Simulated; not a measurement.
Values are calculated unless marked as measured or tabulated.
All-electron atom: Cn in [Rn] 5f14 6d10 7s2 (a chosen configuration; the ground configuration is not known). Code: a radial shooting solver on a logarithmic mesh with Libxc functionals. Model: scalar-relativistic Kohn-Sham, r2SCAN, spin-polarised, spherical densities, finite nucleus; meta-GGA in the generalised Kohn-Sham scheme; Fermi nuclear charge, rms radius 6.07 fm (estimated from 0.836 A^(1/3) + 0.57 fm); hard spherical wall at 15 bohr. Some entries of the table are withheld. Estimate them.

orbital  occ.  eigenvalue (hartree)  <1/r> (bohr^-1)  <r^2> (bohr^2)
1s          2             -7068.276            187.1       0.0001406
2s          2             -1440.363            44.20        0.002043
2p          6             -1082.117              (1)        0.002131
3s          2             -386.5167            15.75         0.01330
3p          6             -290.7513            12.29         0.01600
3d         10             -232.4280            11.04         0.01370
4s          2             -110.5204            6.872         0.05943
4p          6             -79.48582            5.591         0.07524
4d         10                   (2)            4.995         0.08131
4f         14             -36.54296              (3)         0.07364
5s          2             -28.51853              (4)          0.2310
5p          6             -18.27747              (5)          0.3093
5d         10             -10.15763            2.267          0.3969
6s          2              -5.05085            1.473          0.9663
5f         14              -2.70565            1.829          0.5854
6p          6              -2.30013            1.125           1.536
7s          2              -0.35328           0.5246           6.748
6d         10              -0.30894           0.7476           3.571

Answer. 
(1) 2p <1/r> (bohr^-1): 31.38
(2) 4d eigenvalue (hartree): -57.20275
(3) 4f <1/r> (bohr^-1): 4.628
(4) 5s <1/r> (bohr^-1): 3.235
(5) 5p <1/r> (bohr^-1): 2.650

Time and hardware: the calculation behind this took 0.34 s of wall time on one thread (processor not recorded).
